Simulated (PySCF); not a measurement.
## From computed data to an observable: chemical shift, span and skew from a shielding tensor

Ga(H)2(Me)(SH2) (CH7GaS), SMILES S.[CH3][GaH2] (of its parts, which are bonded in the computed structure), neutral, multiplicity 1. Atoms are numbered in the order given.

```xyz
10

Ga    -0.4776    -0.6587     0.0000
H     -1.2793    -0.6211     1.3585
H     -1.2793    -0.6211    -1.3585
C      1.3854    -1.3374     0.0000
H      1.9446    -1.0180    -0.8949
H      1.3806    -2.4409     0.0000
H      1.9446    -1.0180     0.8949
S      0.1074     1.9029     0.0000
H      1.0321     1.8579     0.9790
H      1.0321     1.8579    -0.9790
```

Geometry optimised at ωB97X-D3(BJ)/def2-SVP. The structure was generated by enumeration; whether it is a known compound was not checked.

GIAO shieldings from PySCF with PBE/pcSseg-1, non-relativistic, no solvent. The symmetric part of the tensor of C4 has the principal values 168.4, 183.5, 191.4 ppm. The same nucleus in TMS has σ = 182.0 ppm at this level (PySCF, at its B3LYP-D3(BJ)/def2-TZVP geometry).

**Question.** Work out the isotropic shielding, the ¹³C shift against TMS, the span and the skew.

**Answer.** 
σ(iso) = (σ11 + σ22 + σ33)/3 = 181.1 ppm. δ = σ(ref) − σ(iso) = 182.0 − (181.1) = 0.9 ppm.
Span Ω = σ33 − σ11 = 23.0 ppm. Skew κ = 3(σ(iso) − σ22)/Ω = -0.31. Tumbling in solution averages the tensor to δ; in a static solid the shielding alone would spread this spin-1/2 line over Ω.
